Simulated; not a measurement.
**Counterpoise correction, worked out**

The pair of Ag⁺ (SMILES [Ag+], atom 1) and CH2F2 (SMILES FCF, atoms 2–6), both closed shells, in one local arrangement (a lower one may exist), relaxed at PBE0-D4/def2-TZVP:

```tsv
atom	x (Å)	y (Å)	z (Å)
Ag1	-0.0541	0.0889	-2.4877
F2	-0.2013	1.0773	-0.1953
C3	0.0131	-0.0214	0.6001
F4	0.1909	-1.0601	-0.2806
H5	0.9305	0.1242	1.1679
H6	-0.8790	-0.2089	1.1956
```

Basis: def2-TZVPPD; cores frozen in the correlated methods. Filled d shells of the heavier atoms are correlated. Core potentials replace the inner electrons of the atoms past krypton.

CCSD(T) total energies in eV:

| system | geometry | basis functions | energy |
| --- | --- | --- | --- |
| pair | pair | all | -10482.87337 |
| Ag⁺ | as in the pair | all (partner as ghosts) | -3986.20460 |
| CH2F2 | as in the pair | all (partner as ghosts) | -6495.78640 |
| Ag⁺ | as in the pair | its own | -3986.13302 |
| CH2F2 | as in the pair | its own | -6495.77387 |
| Ag⁺ | free (PBE0-D4 minimum) | its own | -3986.13302 |
| CH2F2 | free (PBE0-D4 minimum) | its own | -6495.79744 |

Work out the interaction energy with and without the counterpoise correction, the superposition error, and the binding energy from the relaxed fragments.

Without correction: -10482.87337 − (-3986.13302) − (-6495.77387) = -0.96648 eV.
With correction (each fragment in the whole basis): -10482.87337 − (-3986.20460) − (-6495.78640) = -0.88237 eV = -20.35 kcal/mol.
The superposition error is the difference, 0.08411 eV, 9 % of the uncorrected value: each fragment borrows its partner's functions.
Deformation from the free shapes: 0.00000 eV for Ag⁺ and 0.02357 eV for CH2F2.
Binding energy from relaxed fragments: -0.88237 + 0.00000 + 0.02357 = -0.85880 eV = -19.80 kcal/mol (electronic, without zero-point energy; negative means bound). For comparison, the corrected interaction energy by CCSD(T) at an estimated basis limit (MP2 extrapolated from triple and quadruple zeta, plus CCSD(T) − MP2 in triple zeta) is -0.969 eV; triple zeta with the correction binds less.

No T1 diagnostic of these runs exceeds 0.013.

For scale, one of the runs: CCSD(T)/def2-TZVPPD, 207 basis functions, launched by `dft run in.yaml --threads 4 --pin off --events-out ev --progress --plain --max-ram 9574MiB`. Hardware: 4 CPU threads of an Arm Neoverse V1, shared host. Wall time 2.7 min; peak host memory 3.5 GiB.
